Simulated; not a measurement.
Basis sets compared for (LiCCH)2 ring (C4H2Li2). Charge 0, multiplicity 1. Geometry PBE0-D4/def2-SVP. The program on 4 threads of Arm Neoverse V2 on a shared host; times are rough, and most runs start from earlier orbitals.

```csv
atom,x (Å),y (Å),z (Å)
Li1,0.495,-1.048,0.361
C2,-1.227,-0.793,-0.791
C3,-1.722,-1.884,-1.093
Li4,-0.498,1.047,-0.355
C5,1.227,0.792,0.794
C6,1.723,1.884,1.091
H7,-2.187,-2.813,-1.379
H8,2.189,2.814,1.372
```

Binding counts from free atoms (Li doublet, C triplet, H doublet) in the same basis, without a counterpoise term.

```
                            level  functions  energy (Eh)  HOMO (eV)  LUMO (eV)  binding per atom (eV)  wall time
                  PBE-D4/def2-SVP         84    -168.2193      -5.85      -0.94                   4.45      0.6 s
                 PBE-D4/def2-TZVP        164    -168.4038      -6.02      -1.02                   4.41     0.85 s
r2SCAN-D4/def2-TZVP (with forces)        164    -168.5476      -6.22      -0.44                   4.28      1.9 s
                 PBE0-D4/def2-SVP         84    -168.2364      -7.07      -0.38                   4.33      0.5 s
                PBE0-D4/def2-TZVP        164    -168.4184      -7.18      -0.43                   4.29        1 s
```

Problem. Estimate the rows for PBE-D4/def2-TZVPD, r2SCAN-D4/def2-TZVPD, PBE0-D4/def2-TZVPD.

Solution. 
| level | functions | energy (Eh) | HOMO (eV) | LUMO (eV) | binding per atom (eV) | wall time |
| --- | --- | --- | --- | --- | --- | --- |
| PBE-D4/def2-TZVPD | 200 | -168.4051 | -6.03 | -1.06 | 4.41 | 1.4 s |
| r2SCAN-D4/def2-TZVPD | 200 | -168.5486 | -6.23 | -0.49 | 4.28 | 2.5 s |
| PBE0-D4/def2-TZVPD | 200 | -168.4195 | -7.19 | -0.51 | 4.29 | 1.6 s |
